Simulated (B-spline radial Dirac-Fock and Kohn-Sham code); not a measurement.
The N5-O23O23 Auger spectrum of Cf⁺

System: californium as Cf⁺ in the configuration 1s2 2s2 2p6 3s2 3p6 3d10 4s2 4p6 4d10 4f14 5s2 5p6 5d10 5f10 6s2 6p6 7s1.

These are calculated numbers from a radial finite-basis atomic code; the model is multi-electron Dirac-Fock with separately optimised hole states, Breit and Lamb-shift corrections added in first order. The two-hole levels come from diagonalising the Coulomb interaction among the jj configurations; intensities are independent-particle Coulomb rates. Kinetic energies are from the vacuum level. Electron correlation is not included. Open outer shells are spectators and are not coupled to the holes.

| kinetic energy (eV) | J | leading jj holes (weight) | leading LS term (weight) | intensity (%) |
| --- | --- | --- | --- | --- |
| 217.4 | 0 | O2O2 (1.00) | ³P0 (0.64) | 6.6 |
| 302.4 | 2 | O2O3 (1.00) | ¹D2 (0.69) | 69.6 |
| 305.4 | 1 | O2O3 (1.00) | ³P1 (1.00) | 2.7 |
| 381.9 | 0 | O3O3 (1.00) | ¹S0 (0.64) | 1.7 |
| 387.8 | 2 | O3O3 (1.00) | ³P2 (0.69) | 19.4 |

The strongest line, by its leading LS label ¹D2, lies at 302.4 eV. The mean weight of the leading component is 1.00 in jj and 0.73 in LS coupling, so jj labels describe these levels better.
